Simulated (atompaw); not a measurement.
## Pseudopotential generation for lutetium (Lu): PAW (atompaw), LDA (PW92), scalar-relativistic.

| Property | Result |
| --- | --- |
| Element | lutetium (Lu) |
| Generator | atompaw 4.2.0.5 |
| Type | PAW |
| Functional | LDA (PW92) |
| Relativity | scalar-relativistic |
| Frozen core | [Kr] 4d10 |
| Valence charge | 25 |
| Reference configuration | 4f14 5s2 5p6 5d1 6s1.5 6p0.5 |
| Partial waves | 5s (bound): rc 2.10 bohr; 6s (bound): rc 1.65 bohr; 5p (bound): rc 2.50 bohr; 6p (bound): rc 3.00 bohr; 5d (bound): rc 3.00 bohr; 5d channel at 2.53 Ry: rc 3.00 bohr; 4f (bound): rc 1.05 bohr; 4f channel at 0.25 Ry: rc 1.05 bohr |
| Local potential | troulliermartins scheme with l = 4 at 1 Ry, radius 2.70 bohr |
| Core correction | smooth core density matched at 2.80 bohr |
| Augmentation charge | gaussian compensation charge, radius 2.90 bohr; PAW radius 3.00 bohr; waves and projectors: custom polynom2 7 10 vanderbiltortho |

All-electron outer shells of the reference configuration (LDA (PW92), scalar-relativistic, ld1.x):

```csv
shell,level (eV),outermost node (bohr),outermost maximum (bohr)
4p,-358.22,0.25,0.47
4d,-192.46,0.23,0.48
5s,-61.96,0.57,1.04
5p,-32.54,0.61,1.19
4f,-10.57,–,0.47
6s,-5.26,1.41,3.00
5d,-2.50,0.68,1.84
6p,-1.75,1.73,4.21
```

Is the overlap operator S = 1 + Σ q|β⟩⟨β| positive definite (Bessel basis up to 400 Ry)?

Yes: its lowest eigenvalue is 0.45 (s channel).

A Bessel basis up to 400 Ry misses an occupied level by 0.86 Ry, so cutoffs and ghosts were not judged.

The atompaw run behind this took 17 s (wall time) on one thread (processor not recorded).
